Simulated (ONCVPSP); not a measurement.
Logarithmic derivatives: Mn (Z = 25), ONCV

```json
{
 "Element": "manganese (Mn)",
 "Generator": "ONCVPSP 4.0.1",
 "Type": "optimised norm-conserving Vanderbilt (ONCV)",
 "Functional": "BLYP",
 "Relativity": "fully relativistic",
 "Frozen core": "[Ne]",
 "Valence charge": "15",
 "Reference configuration": "3s2 3p6 3d5 4s2",
 "Partial waves": "3s+4s: rc 1.55 bohr, ncon 4, nbas 8, qcut 7 1/bohr, 2 projectors; 3p: rc 0.85 bohr, ncon 5, nbas 9, qcut 10.2 1/bohr, 1 projector; 3d: rc 1.05 bohr, ncon 5, nbas 10, qcut 16.6 1/bohr, 2 projectors, debl 1.1 Ha",
 "Local potential": "polynomial inside 0.55 bohr (lpopt 1, dvloc0 0 Ha)",
 "Core correction": "Teter function, fcfact 2.75, rcfact 1.7"
}
```

Open shells are filled in proportion to 2j + 1.

The phase is arctan(r·R′/R) of the radial function R(r), unwrapped; energies in Ha, scanned from -5 to 5 Ha. A pole is an energy at which the radial function vanishes at the test radius. The pseudo phase is shifted by a multiple of π to meet the all-electron one at the reference energy, and phase errors are pseudo minus all-electron; the curves can meet again beyond the range given. Levels narrower than the energy grid can be missing from the lists of poles.

```csv
channel,radius (bohr),reference energy (Ha),"poles, all-electron","poles, pseudo",unbroken range about the reference energy with phases within 0.05 rad,phase error 1 Ha above the reference energy (rad)
s,1.57,-0.18,-2.85,"-2.85, 4.98",below 4.8,-0.003
p3/2,0.86,-1.98,none,4.47,the whole range,-0.001
p1/2,0.86,-2.03,4.90,4.34,the whole range,-0.001
d5/2,1.06,-0.24,2.29,2.29,the whole range,-0.000
d3/2,1.06,-0.25,2.28,2.28,the whole range,-0.000
```

Phases in the s channel:

| E (Ha) | all-electron | pseudo |
| --- | --- | --- |
| -4.96 | 1.208 | 1.208 |
| -4.48 | 1.129 | 1.128 |
| -4.00 | 0.930 | 0.929 |
| -3.52 | -0.186 | -0.187 |
| -3.04 | -1.448 | -1.448 |
| -2.56 | -1.679 | -1.679 |
| -2.08 | -1.786 | -1.786 |
| -1.60 | -1.871 | -1.871 |
| -1.12 | -1.962 | -1.962 |
| -0.64 | -2.083 | -2.083 |
| -0.16 | -2.269 | -2.269 |
| 0.32 | -2.593 | -2.594 |
| 0.80 | -3.136 | -3.138 |
| 1.28 | -3.717 | -3.723 |
| 1.76 | -4.085 | -4.092 |
| 2.24 | -4.290 | -4.298 |
| 2.72 | -4.412 | -4.421 |
| 3.20 | -4.493 | -4.505 |
| 3.68 | -4.550 | -4.566 |
| 4.16 | -4.594 | -4.618 |
| 4.64 | -4.629 | -4.668 |

Time and hardware: the ONCVPSP run behind this took 4.8 s of wall time on one thread (processor not recorded).
